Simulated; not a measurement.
Q: Isoelectronic series with 12 electrons, all held in the configuration [Ne] 3s2, which need not be the ground one along the series. All-electron calculation, scalar-relativistic Kohn-Sham, PBE, spin-polarised, spherical densities, point nucleus. Program: a radial shooting solver on a logarithmic mesh with Libxc functionals. Total energies (hartree) and mean radii <r> (bohr):

ion,E (hartree),3s,2p,2s,1s
Mg,-200.27984,3.150,0.6894,0.6972,0.1306
Cl5+,-454.19581,1.310,0.4033,0.4417,0.09095
Ti10+,-815.77070,0.8644,0.2859,0.3216,0.06956
Co15+,-1286.19689,0.6479,0.2214,0.2522,0.05617
Ge20+,-1867.24362,0.5181,0.1804,0.2069,0.04698
Mo30+,-3370.75822,0.3684,0.1313,0.1511,0.03515
Ag35+,-4299.35314,0.3210,0.1153,0.1326,0.03109
Te40+,-5350.95007,0.2838,0.1027,0.1178,0.02779
La45+,-6530.2853,0.2538,0.09238,0.1057,0.02505
Sm50+,-7842.9649,0.2289,0.08385,0.09547,0.02273
Ho55+,-9295.6326,0.2079,0.07664,0.08677,0.02072
Hf60+,-10896.1928,0.1899,0.07046,0.07923,0.01897
Ir65+,-12654.1129,0.1743,0.06511,0.07260,0.01742
Pb70+,-14580.8403,0.1605,0.06041,0.06671,0.01603
Fr75+,-16690.3919,0.1482,0.05626,0.06141,0.01478
U80+,-19000.2135,0.1371,0.05255,0.05660,0.01362
Bk85+,-21532.4762,0.1271,0.04922,0.05217,0.01256
No90+,-24316.1217,0.1178,0.04620,0.04806,0.01156
Bh95+,-27390.2667,0.1091,0.04346,0.04420,0.01062
Cn100+,-30810.2806,0.1010,0.04095,0.04052,0.009705

Estimate the row of Rb25+.

A: E (hartree) -2561.17138; 3s 0.4310; 2p 0.1521; 2s 0.1749; 1s 0.04027.

Cost: 21 timed runs behind this took 0.15 to 5.3 s of wall time each (median 0.17 s), on one thread of Arm Neoverse N1. The hosts were shared with other jobs.
